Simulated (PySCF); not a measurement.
Ionisation energy of Fm⁶¹⁺ by level of theory

Fm⁶¹⁺ [Kr] 4d3 [4d3/2^3, M_J = 3/2] → Fm⁶²⁺ [Kr] 4d2 [4d3/2^2, M_J = 2], as a difference of total energies. Computed with PySCF 2.14 in an uncontracted even-tempered set (16 s from 11 bohr⁻², ratio 2.8; 14 p from 14 bohr⁻², ratio 2.8; 9 d from 14 bohr⁻², ratio 2.8; 3 f from 53 bohr⁻², ratio 3), with the two-component X2C-1e Hamiltonian. Correlated levels: [Ar] 3d10 frozen; the 90 highest virtual spinors dropped. "Screened" scales the spin-orbit matrix elements by Boettger's factors to mimic the two-electron term; Breit and QED terms are absent.

```tsv
method	ionisation energy (eV)
GHF (spin-free)	4024.3
GMP2 (spin-free)	4024.1
GHF (screened spin-orbit)	4070.2
GMP2 (screened spin-orbit)	4070.6
```

Breit and QED terms and the two-electron picture change are absent.

The spin-free rows relax to the high-spin LS determinant and lack the spin-orbit shift.

The labels give the starting determinants; with spin-orbit coupling the two ends relaxed to ⟨J²⟩ = 3.75, ⟨L²⟩ = 7.69, ⟨S²⟩ = 2.31 and ⟨J²⟩ = 6.00, ⟨L²⟩ = 10.28, ⟨S²⟩ = 1.79.

For comparison: 4070 ± 12 eV (theoretical estimate listed by NIST; NIST Atomic Spectra Database, ionization energies).
